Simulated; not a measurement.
Reactions of `BC(F)BC`.

Program: an electronic-structure code. Geometries: PBE0-D4/def2-TZVP. ΔE: electronic, gas phase. CCSD(T)/CBS adds triple-zeta CCSD(T) − MP2 to the extrapolated MP2 energy (def2 sets, frozen cores). This one scheme is used for every species. Functionals use def2-TZVPP. For Br outer-core shells are correlated without core-valence functions, which leaves a few kJ/mol of doubt a bond. Scalar relativity is left out up to krypton. Each species was taken in one conformer, which may not be the lowest. Close contacts that the SMILES don't draw, and that count in the energies: Cl···B 2.39 Å in `CBC(F)Cl`; Br···B 2.28 Å in `BC(F)Br`.

```
                                                 reaction  r2SCAN-D4 (kJ/mol)  ωB97X-V (kJ/mol)  CCSD(T)/CBS(def2) (kJ/mol)
                              `BC(F)BC` → `BBC` + `[CH]F`                 452               435                         430
                          `BC(F)BC` + H–F → `BF` + `CBCF`                -124              -128                        -122
          `BC(F)BC` + `CB(Cl)Cl` → `BB(C)Cl` + `CBC(F)Cl`                 164               166                         166
                                  `BC(F)BC` → `BC(B)(C)F`                  56                60                          59
          `BC(F)BC` + `CC(=O)Br` → `CBC(C)=O` + `BC(F)Br`                  46                49                          43
`BC(F)BC` + `N[Si]1(F)C=N1` → `CB[Si]1(N)C=N1` + `BC(F)F`                 228               233                         240
                                    `BC(F)BC` → `BCB(C)F`                -250              -245                        -254
```

Largest T1 diagnostic: 0.018, for `[CH]F`.

Wall-clock times of runs on species here (2 to 13 atoms): PBE0-D4/def2-TZVPP single point (17 runs), 0.15 to 3.9 s each; wB97X-V/def2-TZVPP single point (17 runs), 0.4 to 11 s each; PBE0-D4/def2-TZVP relaxation (17 runs), 0.76 s to 1.9 min each; CCSD(T)/def2-TZVPP single point (17 runs), 0.25 s to 14 min each. They ran on 2 to 4 threads of various Arm Neoverse and Intel Xeon processors (where recorded). Some hosts were shared, so the times are rough. The program was a development build.
